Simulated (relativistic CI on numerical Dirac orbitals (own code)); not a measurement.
## Inner-shell lines of Mc LXXX

These numbers are calculated, not measured: Dirac-Coulomb-Breit CI, KLI orbitals optimised for each configuration, QED by a radiative potential, valence Slater integrals scaled by 0.85 (own radial code, finite nucleus).

Configurations in the expansion (outside the closed core [Ar] 4s2 4p6): 3d10, 3d9 4f, 3d9 5p, 3d9 5f. Levels of other configurations are missing.

The table holds the strongest lines. The upper levels have an inner-shell vacancy. Auger decay, open to those above the ionisation limit, is not computed, and radiative decays to configurations outside the model are missing too. Absolute energies can be off by a few tenths of a per cent, and at this charge the scaling can make term splittings too narrow, so close lines can change order. LS names give the leading component, which can be well under half, for lower levels too. Brackets number the levels in order of energy.

```csv
E (eV),Upper,Lower,A (s⁻¹),gA (s⁻¹)
6059.8,3d9 4f 3P°_1 [3],3d10 1S_0 [1],2.19e+13,6.58e+13
6166.1,3d9 4f 1P°_1 [13],3d10 1S_0 [1],2.35e+15,7.04e+15
6618.3,3d9 4f 1P°_1 [17],3d10 1S_0 [1],2.33e+15,6.99e+15
7867.3,3d9 5p 1P°_1 [26],3d10 1S_0 [1],2.77e+13,8.32e+13
7891.6,3d9 5p 3D°_1 [29],3d10 1S_0 [1],3.50e+13,1.05e+14
8278.2,3d9 5f 3P°_1 [31],3d10 1S_0 [1],1.13e+13,3.39e+13
8326.7,3d9 5f 1P°_1 [41],3d10 1S_0 [1],1.07e+15,3.21e+15
8391.5,3d9 5p 3P°_1 [44],3d10 1S_0 [1],6.31e+11,1.89e+12
8816.4,3d9 5f 1P°_1 [49],3d10 1S_0 [1],8.91e+14,2.67e+15
```

Timing: the run behind this needed 0.33 s of wall time on one thread (processor not recorded).
